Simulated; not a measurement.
Isolated molecules relaxed with PBE0-D4/def2-TZVP; ΔE leaves out vibrations. CCSD(T)/CBS is the MP2 limit (def2-TZVPP, def2-QZVPP) plus CCSD(T) − MP2 in def2-TZVPP, frozen cores. This one scheme is used for every species. Functionals use def2-TZVPP. For Ga outer-core shells are correlated without core-valence functions, which leaves a few kJ/mol of doubt a bond. Scalar relativity is left out up to krypton. One conformer a species, not always the lowest.

`C#[C][Ga]([F])[F]` + NH₃ → `[NH2][Ga]([F])[F]` + `C#C`  (ligand exchange at a Ga–C bond)

`C#[C][Ga]([F])[F]`:

Cartesian coordinates in Å:
```
C 0.378 -0.791 -1.665
C 0.136 -0.285 -0.599
Ga -0.241 0.503 1.060
F -0.979 -0.347 2.378
F 0.113 2.159 1.435
H 0.593 -1.239 -2.609
```

NH₃:

Z-matrix (Å, degrees):
```
N
H 1 1.013
H 1 1.013 2 107.1
H 1 1.013 2 107.1 3 -114.5
```

`[NH2][Ga]([F])[F]`:

Z-matrix (Å, degrees):
```
N
Ga 1 1.790
H 1 1.006 2 121.0
H 1 1.006 2 121.0 3 -152.9
F 2 1.739 1 122.4 3 -15.2
F 2 1.739 1 122.4 3 168.4
```

`C#C`:

Cartesian coordinates in Å:
```
C 0.297 0.457 0.246
C -0.297 -0.457 -0.246
H 0.826 1.271 0.684
H -0.826 -1.271 -0.684
```

(1) Is it downhill or uphill in electronic energy at CCSD(T)/CBS, and by how much? (Best estimate.)

(2) What do these levels give: LDA (SPW92), PBE0-D4, r2SCANh-D4, r2SCAN0-D4, BHLYP-D4, B2PLYP, PBE, revPBE, MP2/def2-SVP, CCSD/def2-SVP, MP2/CBS(def2), CCSD/CBS(def2)? (Estimate.)

Largest T1 diagnostic among the species: 0.015.

Results:

(1) The calculation gave: Downhill: ΔE = -5.1 kJ/mol.

(2) The program gave: LDA (SPW92) -9.3, PBE0-D4 -2.1, r2SCANh-D4 -3.4, r2SCAN0-D4 -3.8, BHLYP-D4 -5.0, B2PLYP -4.5, PBE -1.9, revPBE 0.8, MP2/def2-SVP -9.8, CCSD/def2-SVP -10.3, MP2/CBS(def2) -5.7, CCSD/CBS(def2) -6.6 kJ/mol.

In def2-TZVPP, CCSD(T) changes the Hartree–Fock value by +3.6 kJ/mol (the triples alone add +1.4 kJ/mol) and MP2 changes it by +3.0 kJ/mol. Leaving LDA and LC-ωPBE aside and taking each functional with its dispersion term where it has one, the values, not all of them listed here, spread over 10.0 kJ/mol, from CAM-B3LYP-D4 to B97M-V. LDA lies −7.4 kJ/mol from PBE without D4.

Wall-clock times of runs on species here (4 to 6 atoms): PBE0-D4/def2-TZVPP single point (4 runs), 0.4 to 2.6 s each; CAM-B3LYP-D4/def2-TZVPP single point (4 runs), 0.4 to 3.6 s each; r2SCANh-D4/def2-TZVPP single point (4 runs), 0.6 to 4.2 s each; B97M-V/def2-TZVPP single point (4 runs), 0.85 to 7 s each; PBE0-D4/def2-TZVP relaxation (4 runs), 2.4 to 24 s each; PBE0-D4/def2-TZVP vibrational analysis (4 runs), 6 s to 1.8 min each. They ran on 2 to 4 threads of AMD EPYC 7R13 (where recorded). Some hosts were shared, so the times are rough. The program was a development build.
